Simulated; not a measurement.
Basis sets compared for [Al(NCS)(H2O)5]2+ (CH10AlNO5S²⁺). The state is a singlet with charge 2. Geometry PBE-D4/def2-SVP. The program on 4 threads of Arm Neoverse V2 on a shared host; times are rough, and most runs start from earlier orbitals.

```csv
atom,x (Å),y (Å),z (Å)
Al1,0.0659,-0.0041,-0.0647
C2,-2.0937,0.1388,2.0357
N3,-1.2152,0.0807,1.1810
O4,1.4790,-0.0984,-1.4363
O5,0.9389,1.6183,0.6263
O6,-0.7108,-1.6331,-0.8487
O7,-0.8253,1.0905,-1.4826
O8,1.3829,-1.1270,0.9405
S9,-3.2166,0.2132,3.1278
H10,2.3266,-0.5828,-1.3431
H11,1.4485,0.3321,-2.3168
H12,0.4983,2.0275,1.4046
H13,1.7188,2.1587,0.3777
H14,-1.5275,-1.9562,-0.4060
H15,-0.4816,-2.2411,-1.5835
H16,-1.0465,2.0223,-1.2625
H17,-1.6361,0.7272,-1.9020
H18,1.0972,-2.0276,1.2102
H19,1.7972,-0.7391,1.7424
```

```tsv
level	functions	energy (Eh)	HOMO (eV)	LUMO (eV)	wall time
PBE-D4/def2-SVP	184	-1113.8660	-12.24	-9.12	2.2 s
PBE0-D4/def2-SVP	184	-1113.9274	-13.37	-8.14	3.6 s
```

Task: Estimate the rows for PBE-D4/def2-TZVP (with forces), PBE0-D4/def2-TZVP.

Result: 
```json
{"level": "PBE-D4/def2-TZVP (with forces)", "functions": "351", "energy (Eh)": "-1114.6495", "HOMO (eV)": "-12.36", "LUMO (eV)": "-9.49", "wall time": "5.5 s"}
{"level": "PBE0-D4/def2-TZVP", "functions": "351", "energy (Eh)": "-1114.7031", "HOMO (eV)": "-13.43", "LUMO (eV)": "-8.54", "wall time": "8.5 s"}
```
